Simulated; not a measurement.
Scan of H2N (cation, charge +1), singlet (an excited state: the ground state is a triplet): symmetric bend, bond length relaxed. Scanned: H-N-H angle. Other coordinates (N-H bond length) were minimised at B3LYP/def2-TZVP.

The free coordinates were minimised at B3LYP/def2-TZVP in PySCF; the energy column is the unnamed code with CCSD(T) on RHF/aug-cc-pVQZ, frozen core, in mEh.

```tsv
a / °	N-H bond length / Å	E
180	1.036	32.7
169.60	1.037	31.5
161.60	1.038	28.9
153.60	1.040	24.8
145.60	1.042	19.5
137.60	1.045	13.6
129.60	1.047	8.0
121.60	1.050	3.4
113.60	1.053	0.6
105.60	1.057	0.0
97.60	1.062	2.2
89.60	1.068	7.5
81.60	1.076	16.1
73.60	1.087	28.4
65.60	1.101	44.3
60	1.115	57.5
```
